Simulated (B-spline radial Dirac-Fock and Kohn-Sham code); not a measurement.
Auger decay of the L3 hole in Th

System: atomic thorium, configuration [Rn] 5f2 6d2 (an excited configuration).

Input of the calculation (task.json; shells as n, l, electrons):

```json
{"items": [{
  "Z": 90,
  "q": 0,
  "cfg": [[1, 0, 2], [2, 0, 2], [2, 1, 6], [3, 0, 2], [3, 1, 6], [3, 2, 10], [4, 0, 2], [4, 1, 6], [4, 2, 10], [4, 3, 14], [5, 0, 2], [5, 1, 6], [5, 2, 10], [5, 3, 2], [6, 0, 2], [6, 1, 6], [6, 2, 2]],
  "A": 232,
  "rrms": 5.7848,
  "do": ["binding", "quiet", "decay"],
  "holes": ["K", "L1", "L2", "L3", "M1", "M2", "M3", "M4", "M5", "N1", "N2", "N3", "N4", "N5", "N6", "N7"]
}]}
```

Run with: `python xray_run.py task.json out`

These are calculated numbers from an atomic code on a B-spline grid; the model is a relativistic independent-particle model: LDA orbitals of the hole state, radiative multipoles to third order, Auger rates from the Coulomb interaction with a continuum orbital, Dirac-Fock energies. Kinetic energies are configuration averages from the vacuum level; the two-hole energies are estimated from single-hole states.

| transition | kinetic energy (eV) | width (meV) | share (%) |
| --- | --- | --- | --- |
| L3-M1M3 | 6993.8 | 136 | 3.0 |
| L3-M2M3 | 7335.0 | 233 | 5.2 |
| L3-M1M5 | 7697.7 | 33.5 | 0.7 |
| L3-M2M5 | 8044.9 | 93.4 | 2.1 |
| L3-M3M3 | 8122.4 | 265 | 5.9 |
| L3-M3M4 | 8676.6 | 301 | 6.7 |
| L3-M3M5 | 8841.8 | 389 | 8.7 |
| L3-M4M4 | 9226.7 | 42.7 | 1.0 |
| L3-M4M5 | 9385.2 | 824 | 18.4 |
| L3-M5M5 | 9547.6 | 517 | 11.6 |
| L3-M2N3 | 10454.9 | 39.4 | 0.9 |
| L3-M3N1 | 10874.1 | 35.7 | 0.8 |
| L3-M3N2 | 11031.7 | 55.4 | 1.2 |
| L3-M3N3 | 11240.9 | 109 | 2.4 |
| L3-M3N4 | 11493.6 | 67.0 | 1.5 |
| L3-M3N5 | 11532.7 | 84.8 | 1.9 |
| L3-M4N3 | 11799.4 | 46.6 | 1.0 |
| L3-M5N3 | 11958.6 | 68.5 | 1.5 |
| L3-M4N5 | 12091.8 | 129 | 2.9 |
| L3-M5N4 | 12211.8 | 158 | 3.5 |
| L3-M5N5 | 12251.8 | 187 | 4.2 |
| L3-M5N6 | 12586.7 | 43.9 | 1.0 |
| L3-M5N7 | 12598.1 | 38.0 | 0.8 |
| L3-M5O5 | 12866.4 | 33.3 | 0.7 |

The listed channels hold 88 % of the non-radiative rate. Summed by principal shells, of 4.47 eV in all: LMM 64.1 %, LMN 27.0 %, LMO 4.8 %, LNN 2.6 %, LNO 1.0 %, LMP 0.4 %.
